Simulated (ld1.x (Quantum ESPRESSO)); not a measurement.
# einsteinium: what ld1.x (Quantum ESPRESSO) 7.5 does with a changed input

Command:

```bash
ld1.x < Es.in > Es.out
```

Input:

```
&input
   title='Es', zed=99., rel=1, dft='PBE', iswitch=3, latt=1,
   config='[Rn] 5f10 6d1 6f-2 7s2 7p0',
   nld=4, rlderiv=4.50, eminld=-2.0, emaxld=5.0, deld=0.02
 /
 &inputp
   pseudotype=1, tm=.true., lloc=1,
   nlcc=.true., rcore=1.65,
   file_pseudopw='Es.pp', file_wfcaegen='ae.wfc', file_wfcncgen='nc.wfc'
 /
4
7S  1  0   2.00   0.00  2.55  2.55  0.0
6D  3  2   1.00   0.00  2.20  2.20  0.0
6F  4  3  -2.00   0.15  3.45  3.45  0.0
7P  2  1   0.00   0.00  4.15  4.15  0.0
 &test
   configts(1)='6d1 7s2 7p0'
 /
```

This is an input that runs to its end, with one change: Latter correction switched on.

Problem. How does the run end?

Solution. The program runs through. The occupied levels of the test differ from the all-electron ones by at most 0.00000 Ry (unchanged input: 0.00000 Ry). All-electron levels move: 6d -0.204 Ry (was -0.125), 7s -0.425 Ry (was -0.351).

```
     mesh =1297 r(mesh) =  99.97100 xmin = -7.00 dx = 0.01250

     n l     nl             e AE (Ry)        e PS (Ry)    De AE-PS (Ry)
     3 2     6D   1( 1.00)       -0.20395       -0.20395       -0.00000
     1 0     7S   1( 2.00)       -0.42460       -0.42460       -0.00000
     2 1     7P   1( 0.00)       -0.20096       -0.20101        0.00005

     eps = 2.8E-16  iter =  4

     Etot =  -67661.715016 Ry,  -33830.857508 Ha, -920584.530684 eV
     Etotps =   -21.083731 Ry,     -10.541865 Ha,    -286.858771 eV

     Ekin =       1.564601 Ry,       0.782300 Ha,      21.287480 eV
     Encl =      -3.813181 Ry,      -1.906590 Ha,     -51.880968 eV
     Ehrt =       2.147853 Ry,       1.073926 Ha,      29.223026 eV
     Ecxc =     -19.455418 Ry,      -9.727709 Ha,    -264.704452 eV
     (Ecc =     -18.040314 Ry,      -9.020157 Ha,    -245.450973 eV)
     Epseu=      -1.527585 Ry,      -0.763793 Ha,     -20.783857 eV

     ---------------------- End of pseudopotential test ----------------------
```

Timing: of two timed runs behind this, the shorter needed 0.67 s of wall time and the longer 2.6 s, on one thread (processor not recorded).
